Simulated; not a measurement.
Task: Species: Cf XXXIV. Configuration: [Kr] 4d10 4f14 5s2 5p3. Calculated with a radial shooting solver on a logarithmic mesh with Libxc functionals: Dirac Kohn-Sham, LB94 model potential, spin-unpolarised, spherical densities, finite nucleus; open shells fill j = l - 1/2 first; Fermi nuclear charge, rms radius 5.84 fm (estimated from 0.836 A^(1/3) + 0.57 fm).

Spin-orbit splittings of the eigenvalues, e(l+1/2) - e(l-1/2), with zeta = 2 splitting/(2l+1) and mean radii in bohr:

| shell | occ. | splitting (eV) | zeta (eV) | <r> j=l-1/2 | <r> j=l+1/2 |
|---|---|---|---|---|---|
| 2p | 6 | 5306 | 3538 | 0.04089 | 0.05198 |
| 3p | 6 | 1246 | 830.5 | 0.1245 | 0.1442 |
| 3d | 10 | 243.8 | 97.52 | 0.1238 | 0.1295 |
| 4p | 6 | 339.8 | 226.5 | 0.2833 | 0.3203 |
| 4d | 10 | 61.95 | 24.78 | 0.3131 | 0.3235 |
| 4f | 14 | 17.55 | 5.014 | 0.3035 | 0.3084 |
| 5p | 3 | 110.4 | 73.59 | 0.5576 | 0.6123 |
| 5d | 0 | ? | ? | 0.6319 | 0.6461 |

Estimate the 5d splitting.

Result: 20.24 eV (zeta = 8.098 eV).

The run behind this took 0.19 s of wall time on one thread (processor not recorded).
